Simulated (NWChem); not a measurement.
System: CHF2NOSi; SMILES O1C=N[Si]1(F)F

Input file for NWChem:

```
start job
memory heap 200 mb stack 900 mb global 1100 mb
geometry units angstroms noautosym nocenter noautoz
  F     -0.026898     1.273909     1.277283
  Si    -0.067363     0.324680     0.000000
  F     -0.026898     1.273909    -1.277283
  N     -1.099835    -1.087979     0.000000
  C      0.025464    -1.706902     0.000000
  O      1.139208    -0.902396     0.000000
  H      0.202097    -2.792330     0.000000
end
basis spherical
  * library def2-svp
end
dft
  xc m05-2x
  iterations 150
end
cosmo
  do_cosmo_smd true
  solvent hexane
end
task dft energy
```

Parts of the log:

```
             Northwest Computational Chemistry Package (NWChem) 7.3.0
             --------------------------------------------------------

                             Geometry "geometry" -> ""
                             -------------------------

 Output coordinates in angstroms (scale by  1.889725989 to convert to a.u.)

  No.       Tag          Charge          X              Y              Z
 ---- ---------------- ---------- -------------- -------------- --------------
    1 F                    9.0000    -0.02689800     1.27390900     1.27728300
    2 Si                  14.0000    -0.06736300     0.32468000     0.00000000
    3 F                    9.0000    -0.02689800     1.27390900    -1.27728300
    4 N                    7.0000    -1.09983500    -1.08797900     0.00000000
    5 C                    6.0000     0.02546400    -1.70690200     0.00000000
    6 O                    8.0000     1.13920800    -0.90239600     0.00000000
    7 H                    1.0000     0.20209700    -2.79233000     0.00000000

 Effective nuclear repulsion energy (a.u.)     314.7801776235

                                 NWChem DFT Module
                                 -----------------

 Summary of "ao basis" -> "ao basis" (spherical)
 ------------------------------------------------------------------------------
       Tag                 Description            Shells   Functions and Types
 ---------------- ------------------------------  ------  ---------------------
 F                          def2-svp                 6       14   3s2p1d
 Si                         def2-svp                 8       18   4s3p1d
 N                          def2-svp                 6       14   3s2p1d
 C                          def2-svp                 6       14   3s2p1d
 O                          def2-svp                 6       14   3s2p1d
 H                          def2-svp                 3        5   2s1p

 in cosmo_initialize ...
 calling solv_data for solv:hexane

 solvent parameters
 solvname_short: hexane
 solvname_long:  n-hexane
 dielec:        1.8819
 dielecinf:     1.8903
 nonaqueous SMD model solvent descriptors
 dielec:        1.8819
 sola:          0.0000
 solb:          0.0000
 solc:          0.0000
 solg:         25.7500
 solh:          0.0000
 soln:          1.3749

          ---------------
          -cosmo- solvent
          ---------------
 Cosmo: York-Karplus, doi: 10.1021/jp992097l
 dielectric constant -eps-     =   1.88
 screen = (eps-1)/(eps    )    =   0.46862
 surface charge correction     = lagrangian

   van der Waals surface
 --------------------------

 ---------- ATOMIC COORDINATES (A.U.) ------------ VDWR(ANG.) --
     1   -0.05082985    2.40733894    2.41371488     1.730
     2   -0.12729761    0.61355623    0.00000000     2.470
     3   -0.05082985    2.40733894   -2.41371488     1.730
     4   -2.07838678   -2.05598219    0.00000000     1.890
     5    0.04811998   -3.22557707    0.00000000     1.850
     6    2.15279096   -1.70528117    0.00000000     2.294
     7    0.38190795   -5.27673857    0.00000000     1.200
 number of segments per atom =        128
 number of   points per atom =        128
 atom (   nspa,  nppa )
 ----------------------
    1 (     65,     0 )       0
    2 (     54,     0 )       0
    3 (     65,     0 )       0
    4 (     60,     0 )       0
    5 (     28,     0 )       0
    6 (     72,     0 )       0
    7 (     50,     0 )       0
 number of -cosmo- surface points =      394
 molecular surface =    121.694 angstrom**2
 molecular volume  =    112.832 angstrom**3
 -lineq- algorithm             =   0
 -bem- low  level              =   3
 -bem- from -octahedral-
 gaussian surface charge width =   4.50000
 degree of switching           =   1.00000
 switching function tolerance  =   0.00010
 atomic radii =
 --------------
    1  9.000  1.730
    2 14.000  2.470
    3  9.000  1.730
    4  7.000  1.890
    5  6.000  1.850
    6  8.000  2.294
    7  1.000  1.200
 ...... end of -cosmo- initialization ......

 nat:                     7
 ixmem:                  2814
 calling mnsol_interface()
 G(SMD-CDS) energy (kcal/mol)  =     0.557
 SMD-CDS SASA (angstrom**2)    =   125.868

            General Information
            -------------------
          SCF calculation type: DFT
          Wavefunction type:  closed shell.
          No. of atoms     :     7
          No. of electrons :    54
           Alpha electrons :    27
            Beta electrons :    27
          Charge           :     0
          Spin multiplicity:     1
          Use of symmetry is: off; symmetry adaption is: off
          Maximum number of iterations: 150
          AO basis - number of functions:    93
                     number of shells:    41
          Convergence on energy requested:  1.00D-06
          Convergence on density requested:  1.00D-05
          Convergence on gradient requested:  5.00D-04

              XC Information
              --------------
                       M05-2X Method XC Functional
                     Hartree-Fock (Exact) Exchange  0.560
                M05-2X metaGGA Exchange Functional  0.440
                      M05-2X Correlation Potential  1.000

             Grid Information
             ----------------
          Grid used for XC integration:  medium
          Radial quadrature: Mura-Knowles
          Angular quadrature: Lebedev.
          Tag              B.-S. Rad. Rad. Pts. Rad. Cut. Ang. Pts.
          ---              ---------- --------- --------- ---------
          F                   0.50       49          11.0       434
          Si                  1.10       88          10.0       590
          N                   0.65       49           7.0       434
          C                   0.70       49           8.0       434
          O                   0.60       49           7.0       434
          H                   0.35       45          10.0       434
          Grid pruning is: on
          Number of quadrature shells:   378
          Spatial weights used:  Erf1

      Superposition of Atomic Density Guess
      -------------------------------------

 Sum of atomic energies:        -654.38299207

      Non-variational initial energy
      ------------------------------

 Total energy =    -656.579163
 1-e energy   =   -1532.975190
 2-e energy   =     561.615849
 HOMO         =      -0.377303
 LUMO         =       0.012506

   convergence    iter        energy       DeltaE   RMS-Dens  Diis-err
 ---------------- ----- ----------------- --------- --------- ---------
     COSMO gas phase
 d= 0,ls=0.0,diis     1   -657.4220041728 -9.72D+02  1.58D-02  1.33D+00
 d= 0,ls=0.0,diis     2   -657.4329217745 -1.09D-02  7.52D-03  1.56D+00
 d= 0,ls=0.0,diis     3   -657.5750783660 -1.42D-01  1.36D-03  1.78D-02
 d= 0,ls=0.0,diis     4   -657.5761886883 -1.11D-03  6.50D-04  9.54D-03
 d= 0,ls=0.0,diis     5   -657.5770983125 -9.10D-04  1.69D-04  5.62D-04
  Resetting Diis
 d= 0,ls=0.0,diis     6   -657.5771573975 -5.91D-05  5.16D-05  1.51D-05
 d= 0,ls=0.0,diis     7   -657.5771598171 -2.42D-06  2.75D-05  4.80D-06
 d= 0,ls=0.0,diis     8   -657.5771598062  1.09D-08  1.35D-05  5.85D-06
 d= 0,ls=0.0,diis     9   -657.5771603763 -5.70D-07  4.00D-06  9.96D-08

   convergence    iter        energy       DeltaE   RMS-Dens  Diis-err
 ---------------- ----- ----------------- --------- --------- ---------
     COSMO solvation phase
 d= 0,ls=0.0,diis     1   -657.5801524419 -2.99D-03  5.94D-04  6.49D-04
 d= 0,ls=0.0,diis     2   -657.5802896328 -1.37D-04  1.63D-04  4.15D-04
 d= 0,ls=0.0,diis     3   -657.5803257573 -3.61D-05  7.17D-05  7.50D-05
 d= 0,ls=0.0,diis     4   -657.5803341890 -8.43D-06  2.05D-05  7.36D-06
 d= 0,ls=0.0,diis     5   -657.5803348752 -6.86D-07  8.15D-06  8.84D-07

         Total DFT energy =     -657.580334875177
      One electron energy =    -1534.186951605411
           Coulomb energy =      625.159445243084
    Exchange-Corr. energy =      -63.229168854307
 Nuclear repulsion energy =      314.780177623468

             COSMO energy =       -0.103837282011

 Numeric. integr. density =       54.000000954753

                                COSMO-SMD solvation results
                                ---------------------------

             internal energy in gas <Psi(g)|H|Psi(g)> =      -657.577160376339
         internal energy in solvent <Psi(s)|H|Psi(s)> =      -657.576965333653
                               delta internal energy  =         0.000195042685 (    0.12 kcal/mol)
   total free energy in solvent <Psi(s)|H+V/2|Psi(s)> =      -657.581223285120
 polarization energy contribution <Psi(s)|V/2|Psi(s)> =        -0.004257951466 (   -2.67 kcal/mol)
    total free energy in solvent including G(SMD-CDS) =      -657.580334875177
                       G(SMD-CDS) energy contribution =         0.000888409943 (    0.56 kcal/mol)
     1 M fixed-concentration free energy of solvation =        -0.003174498838 (   -1.99 kcal/mol)

                       DFT Final Molecular Orbital Analysis
                       ------------------------------------

 Vector   25  Occ=2.000000D+00  E=-4.727395D-01
              MO Center=  1.1D-01, -1.1D+00,  1.5D-09, r^2= 2.6D+00
   Bfn.  Coefficient  Atom+Function         Bfn.  Coefficient  Atom+Function
  ----- ------------  ---------------      ----- ------------  ---------------
    79     -0.290284  6 O  py                89     -0.271203  7 H  s
    65      0.264086  5 C  py                51      0.256229  4 N  py
    17     -0.235690  2 Si s                 78      0.183925  6 O  px
    82     -0.184149  6 O  py                50     -0.163515  4 N  px
    64     -0.157571  5 C  px                23      0.156657  2 Si py

 Vector   26  Occ=2.000000D+00  E=-3.787344D-01
              MO Center= -8.5D-02, -1.0D+00, -1.3D-09, r^2= 1.9D+00
   Bfn.  Coefficient  Atom+Function         Bfn.  Coefficient  Atom+Function
  ----- ------------  ---------------      ----- ------------  ---------------
    80      0.423180  6 O  pz                52      0.412056  4 N  pz
    83      0.350561  6 O  pz                55     -0.326201  4 N  pz
    66     -0.205783  5 C  pz                69     -0.118296  5 C  pz
    31     -0.061030  2 Si d  1               4      0.049539  1 F  px
    36     -0.049539  3 F  px                 7     -0.039276  1 F  px

 Vector   27  Occ=2.000000D+00  E=-3.752005D-01
              MO Center= -7.0D-01, -1.1D+00,  7.1D-10, r^2= 1.9D+00
   Bfn.  Coefficient  Atom+Function         Bfn.  Coefficient  Atom+Function
  ----- ------------  ---------------      ----- ------------  ---------------
    50      0.410717  4 N  px                78     -0.314526  6 O  px
    53     -0.285992  4 N  px                51      0.267197  4 N  py
    81     -0.240970  6 O  px                49      0.203868  4 N  s
    48      0.176698  4 N  s                 17     -0.175213  2 Si s
    54     -0.160983  4 N  py                22      0.136293  2 Si px

 Vector   28  Occ=0.000000D+00  E= 1.165248D-02
              MO Center= -2.1D-01, -1.3D+00, -3.5D-10, r^2= 2.1D+00
   Bfn.  Coefficient  Atom+Function         Bfn.  Coefficient  Atom+Function
  ----- ------------  ---------------      ----- ------------  ---------------
    69      0.632207  5 C  pz                66      0.522843  5 C  pz
    55     -0.398282  4 N  pz                27     -0.387650  2 Si pz
    52      0.306213  4 N  pz                83     -0.179320  6 O  pz
    80     -0.164424  6 O  pz                 3      0.138376  1 F  s
    35     -0.138376  3 F  s                 24     -0.129598  2 Si pz

 Vector   29  Occ=0.000000D+00  E= 6.364357D-02
              MO Center= -3.7D-01,  4.4D-01, -3.2D-09, r^2= 3.8D+00
   Bfn.  Coefficient  Atom+Function         Bfn.  Coefficient  Atom+Function
  ----- ------------  ---------------      ----- ------------  ---------------
    18      1.396515  2 Si s                 49     -0.468830  4 N  s
    90     -0.405529  7 H  s                  3     -0.377141  1 F  s
    35     -0.377141  3 F  s                 63      0.303835  5 C  s
    16      0.226914  2 Si s                 54     -0.196606  4 N  py
    51      0.194709  4 N  py                25     -0.185793  2 Si px

 Vector   30  Occ=0.000000D+00  E= 1.028632D-01
              MO Center=  3.1D-01,  3.4D-01, -2.2D-09, r^2= 3.2D+00
   Bfn.  Coefficient  Atom+Function         Bfn.  Coefficient  Atom+Function
  ----- ------------  ---------------      ----- ------------  ---------------
    25      0.960826  2 Si px                77     -0.703189  6 O  s
    49      0.512753  4 N  s                 18      0.423993  2 Si s
    67      0.370248  5 C  px                22      0.347775  2 Si px
     7     -0.196192  1 F  px                39     -0.196192  3 F  px
     4      0.194357  1 F  px                36      0.194357  3 F  px

     Multipole analysis of the density
     ---------------------------------

     L   x y z        total         alpha         beta         nuclear
     -   - - -        -----         -----         ----         -------
     0   0 0 0     -0.000000    -27.000000    -27.000000     54.000000

     1   1 0 0      0.293209     -0.176967     -0.176967      0.647144
     1   0 1 0     -0.486459      0.127989      0.127989     -0.742437
     1   0 0 1     -0.000000     -0.000000     -0.000000      0.000000

     2   2 0 0    -31.710188    -49.728610    -49.728610     67.747031
     2   1 1 0     -1.630954      2.034307      2.034307     -5.699568
     2   1 0 1     -0.000000     -0.000000     -0.000000      0.000000
     2   0 2 0    -25.434820   -139.071778   -139.071778    252.708737
     2   0 1 1      0.000000      0.000000      0.000000      0.000000
     2   0 0 2    -29.705006    -67.286679    -67.286679    104.868351
```

Level: M05-2X/def2-SVP, SMD on the gas-phase geometry. Coordinates come from a PBE0/def2-SVP optimisation. Solvent: n-hexane.
